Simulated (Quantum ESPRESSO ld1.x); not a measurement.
Species: Fr66+. Configuration: [Ar] 3d3 (the NIST ground configuration).

Calculated with ld1.x of Quantum ESPRESSO 7.5: Dirac Kohn-Sham, relativistic LDA (MacDonald-Vosko exchange, VWN5 correlation), spin-unpolarised, spherical densities, point nucleus; open shells fill j = l - 1/2 first.

Energy parts (Ry):
part                     energy
total                 -39135.10
kinetic                47995.67
electron-nucleus      -91296.64
Hartree                 4527.50
exchange-correlation    -361.62

Orbitals (lengths in bohr, moments of r in powers of bohr):
| orbital | occ. | eigenvalue (Ry) | <r> |
|---|---|---|---|
| 1s1/2 | 2 | -7755.19 | 0.01486 |
| 2s1/2 | 2 | -1713.98 | 0.06135 |
| 2p1/2 | 2 | -1666.75 | 0.05003 |
| 2p3/2 | 4 | -1453.53 | 0.05934 |
| 3s1/2 | 2 | -657.140 | 0.1527 |
| 3p1/2 | 2 | -638.430 | 0.1429 |
| 3p3/2 | 4 | -583.664 | 0.1576 |
| 3d3/2 | 3 | -557.658 | 0.1346 |
| 3d5/2 | 0 | -545.566 | 0.1391 |
| 4s1/2 | 0 | -340.686 | 0.2914 |
| 4p1/2 | 0 | -332.558 | 0.2839 |
| 4p3/2 | 0 | -311.704 | 0.3038 |
| 4d3/2 | 0 | -300.741 | 0.2847 |
| 4d5/2 | 0 | -296.016 | 0.2902 |
| 4f5/2 | 0 | -285.599 | 0.2547 |
| 4f7/2 | 0 | -283.815 | 0.2574 |

The highest occupied level is 3d3/2 at -7587.3 eV. The density falls to 0.001 e/bohr^3 at r = 0.51 bohr. Summed over all electrons, <r^2> = 0.3125 bohr^2, which gives a Langevin (diamagnetic) susceptibility term of -0.248 x 10^-6 cm^3/mol.

Time and hardware: the calculation behind this took 0.81 s on one thread (processor not recorded).
